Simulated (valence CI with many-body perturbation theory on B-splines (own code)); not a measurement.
Values are calculated unless marked as measured or tabulated.
## From CI to CI+MBPT in Pa⁷⁶⁺

Method: configuration interaction combined with many-body perturbation theory (CI+MBPT): five valence electrons over a frozen Dirac-Fock core [Ne], a basis of 9 s, 9 p, 8 d, 6 f, 3 g, 1 h functions for each j, with the one-electron correlation potential Σ1, the two-electron term Σ2, the three-electron term Σ3, Breit, model QED; selected CI, second order for the rest (own B-spline code, finite nucleus).

No measured spectrum was set against this ion. As an estimate, large intervals hold to a few tenths of a per cent, small ones and those within an open d or f shell to about a per cent. Among the levels kept, up to 620 cm⁻¹ of a level comes from second order outside the variational space, and about a tenth of that is noise between levels of different J, which matters for small intervals.

Each rung adds one term. CI alone is the Dirac-Coulomb CI over the frozen core; QED comes last and gives the full result, which names the levels. Energies are above (3s^2 3p1/2^2 3p3/2) J=3/2 on the same rung, in Ry.

Levels are named by their leading jj configuration (3d3/2^4 stands for four electrons in 3d with j = 3/2), which in mixed levels can hold well under half, so a name can repeat and another be missing. Letters in brackets count levels of one name in rising energy.

| Level | CI alone | Σ1 | Σ2 | Σ3 | Breit | QED | Full |
| --- | --- | --- | --- | --- | --- | --- | --- |
| (3s^2 3p1/2^2 3d3/2) J=3/2 | 22.37 | -0.023 | -0.026 | -0.016 | -0.056 | -0.173 | 22.08 |
| (3s^2 3p1/2^2 3d5/2) J=5/2 | 39.59 | -0.003 | -0.039 | -0.024 | -0.425 | -0.135 | 38.96 |
| (3s^2 3p1/2 3p3/2^2) J=3/2 | 71.44 | +0.025 | +0.025 | 0.000 | -0.809 | +0.039 | 70.72 |
| (3s^2 3p1/2 3p3/2^2) J=5/2 | 72.59 | +0.025 | +0.022 | -0.002 | -0.899 | +0.038 | 71.78 |
| (3s^2 3p1/2 3p3/2^2) J=1/2 | 73.98 | +0.026 | +0.019 | -0.004 | -0.779 | +0.038 | 73.28 |
| (3s 3p1/2^2 3p3/2^2) J=5/2 | 89.76 | +0.001 | +0.010 | +0.009 | -0.284 | -0.622 | 88.87 |
| (3s 3p1/2^2 3p3/2^2) J=3/2 | 92.15 | +0.002 | -0.002 | +0.001 | -0.519 | -0.387 | 91.25 |
| (3s 3p1/2^2 3p3/2^2) J=1/2 | 92.61 | +0.001 | 0.000 | +0.004 | -0.297 | -0.524 | 91.79 |
| (3s^2 3p1/2 3p3/2 3d3/2) J=5/2 [a] | 93.56 | +0.002 | -0.001 | -0.012 | -0.960 | -0.139 | 92.45 |
| (3s^2 3p1/2 3p3/2 3d3/2) J=1/2 [a] | 93.83 | +0.002 | -0.002 | -0.011 | -0.818 | -0.166 | 92.84 |
| (3s^2 3p1/2 3p3/2 3d3/2) J=3/2 [a] | 94.02 | +0.002 | -0.008 | -0.011 | -0.803 | -0.228 | 92.97 |
| (3s^2 3p1/2 3p3/2 3d3/2) J=7/2 | 94.78 | +0.003 | 0.000 | -0.015 | -1.063 | -0.133 | 93.57 |
| (3s^2 3p1/2 3p3/2 3d3/2) J=5/2 [b] | 97.72 | +0.002 | -0.041 | -0.025 | -0.903 | -0.155 | 96.60 |
| (3s^2 3p1/2 3p3/2 3d3/2) J=1/2 [b] | 98.89 | +0.002 | -0.054 | -0.023 | -0.723 | -0.230 | 97.86 |
| (3s^2 3p1/2 3p3/2 3d3/2) J=3/2 [b] | 99.23 | +0.002 | -0.073 | -0.023 | -0.671 | -0.308 | 98.16 |
| (3s^2 3p1/2 3p3/2 3d5/2) J=7/2 [a] | 109.33 | +0.022 | +0.003 | -0.013 | -1.240 | -0.095 | 108.00 |
| (3s^2 3p1/2 3p3/2 3d5/2) J=9/2 | 110.67 | +0.022 | +0.003 | -0.018 | -1.406 | -0.095 | 109.18 |
| (3s^2 3p1/2 3p3/2 3d5/2) J=3/2 [a] | 110.65 | +0.022 | -0.015 | -0.017 | -1.207 | -0.100 | 109.33 |
| (3s^2 3p1/2 3p3/2 3d5/2) J=5/2 [a] | 111.06 | +0.022 | -0.012 | -0.020 | -1.300 | -0.096 | 109.65 |

The middle columns are the shifts that each term adds.

**Question.** How does the ionisation energy move along the ladder, and which term matters most?

**Answer.** CI alone 9960.7, + Σ1 9961.7, + Σ2 9962.0, + Σ3 9961.4, + Breit 9951.3, + QED 9949.4 eV. The largest step is Breit, -10.1 eV. NIST lists 9950 ± 110 eV (theoretical).

Timing: the run behind this took 2.9 min of wall time on one thread of Arm Neoverse V1. The host was shared, so the time is rough.
